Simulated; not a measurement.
`[SiH3]O[AsH2]` + `N=C(O)F` → `N=C(F)O[SiH3]` + `O[AsH2]`  (ligand exchange at the Si–O bond)

Computed with an electronic-structure code on PBE0-D4/def2-TZVP structures; ΔE is electronic, products minus reactants. CCSD(T)/CBS adds triple-zeta CCSD(T) − MP2 to the extrapolated MP2 energy (def2 sets, frozen cores). Functionals use def2-TZVPP. B3LYP here is the variant with VWN-RPA as its local correlation; programs differ in this. For As outer-core shells are correlated without core-valence functions, which leaves a few kJ/mol of doubt a bond. Scalar relativity is left out up to krypton. One conformer a species, not always the lowest.

`[SiH3]O[AsH2]`:

Cartesian coordinates in Å:
```
Si 0.497 1.184 0.350
O -0.451 -0.159 0.301
As -0.254 -1.541 -0.831
H 0.486 1.898 -0.956
H 1.907 0.835 0.675
H -0.058 2.062 1.407
H -0.391 -2.627 0.236
H -1.736 -1.653 -1.184
```

`N=C(O)F`:

```xyz
6

N     0.465   -0.957    0.084
C     0.010    0.205    0.132
O    -0.844    0.733   -0.729
F     0.299    1.117    1.050
H     1.105   -1.147    0.846
H    -1.035    0.049   -1.383
```

`N=C(F)O[SiH3]`:

```xyz
9

N     0.738    1.718   -0.330
C    -0.424    1.324   -0.092
F    -1.405    2.203   -0.032
O    -0.929    0.116    0.133
Si   -0.025   -1.294    0.162
H     1.418    0.966   -0.356
H     1.008   -1.190    1.220
H    -1.005   -2.358    0.451
H     0.624   -1.485   -1.157
```

`O[AsH2]`:

Z-matrix (Å, degrees):
```
As
O 1 1.802
H 1 1.527 2 95.9
H 1 1.527 2 95.9 3 91.9
H 2 0.960 1 107.7 3 134.2
```

```json
{"level": "PBE-D4", "ΔE (kcal/mol)": "6.5"}
{"level": "B3LYP-D4", "ΔE (kcal/mol)": "6.9"}
{"level": "PBE", "ΔE (kcal/mol)": "6.5"}
{"level": "r2SCAN0", "ΔE (kcal/mol)": "7.1"}
{"level": "LC-ωPBE", "ΔE (kcal/mol)": "7.1"}
{"level": "CCSD/def2-TZVPP", "ΔE (kcal/mol)": "7.1"}
{"level": "CCSD(T)/def2-TZVPP", "ΔE (kcal/mol)": "6.8"}
{"level": "HF/CBS(def2)", "ΔE (kcal/mol)": "8.1"}
```

Task: What does CCSD(T)/CBS give? (Best estimate.)

Result: Computed: +6.5 kcal/mol. The listed levels differ from it by 0.0, 0.4, 0.0, 0.6, 0.6, 0.6, 0.3, 1.6 kcal/mol.

Task: What do rigid-rotor, harmonic-oscillator terms from PBE0-D4/def2-TZVP frequencies (298.15 K, 1 bar) make of the CCSD(T)/CBS value? (Estimate.)

Result: The calculation gave: ΔZPE = -0.6 kcal/mol, ΔH = +6.0 kcal/mol, ΔS = -10 J/(mol·K), ΔG = +6.8 kcal/mol. Modes under 50 cm⁻¹ make the entropy rough.

Largest T1 diagnostic among the species: 0.013.

From BLYP to BHLYP (50 % exact exchange), in def2-TZVPP and without D4, ΔE moves by +0.7 kcal/mol. In def2-TZVPP, CCSD(T) changes the Hartree–Fock value by −1.4 kcal/mol (the triples alone add −0.2 kcal/mol) and MP2 changes it by −1.1 kcal/mol.

CCSD(T)/CBS has its own doubt, a few kJ/mol and more with outer-core shells, so smaller differences from it don't rank the levels.

Wall times of runs on species here (5 to 9 atoms): PBE-D4/def2-TZVPP single point (4 runs), 1.1 to 6 s each; LC-wPBE/def2-TZVPP single point (4 runs), 1.1 to 6 s each; PBE0-D4/def2-TZVPP single point (4 runs), 1.1 to 7.5 s each; PBE0-D4/def2-TZVP relaxation (4 runs), 8 s to 1.7 min each; CCSD(T)/def2-TZVPP single point (4 runs), 9 s to 3 min each; PBE0-D4/def2-TZVP vibrational analysis (4 runs), 28 s to 3.4 min each. They ran on 2 threads of various Arm Neoverse and Intel Xeon processors. The hosts were shared, and the program was a development build.
